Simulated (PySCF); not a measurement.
Series: molecular n-dopants and donors. All species are isolated molecules in the gas phase. Each species was relaxed from one start; no search for lower structures was made at this level. Strings in code marks are SMILES.

These are CAM-B3LYP-D3(BJ)/def2-SVP // B3LYP-D3(BJ)/def2-SVP in PySCF values and carry that method's errors. All candidates: neutral, multiplicity 1. Excitations are Tamm–Dancoff values on a coarser integration grid. The basis has no diffuse functions, so Rydberg states are missing or too high.

| Quantity | Result |
|---|---|
| S1 excitation (TDA) | 3.88 eV |
| hole reorganisation energy (four-point) | 0.366 eV |
| adiabatic ionisation energy (no zero-point term) | 6.02 eV |

**Question.** Say which member has these values.
A) dihydrodimethylphenazine `CN1c2ccccc2N(C)c2ccccc21`
B) TTF `C1=CSC(=C2SC=CS2)S1`
C) dipyranylidene `C1=CC(=C2C=COC=C2)C=CO1`

**Answer.** A, dihydrodimethylphenazine `CN1c2ccccc2N(C)c2ccccc21`. The others give dipyranylidene `C1=CC(=C2C=COC=C2)C=CO1`: 3.48 eV, 0.410 eV, 6.01 eV; TTF `C1=CSC(=C2SC=CS2)S1`: 3.15 eV, 0.314 eV, 6.28 eV
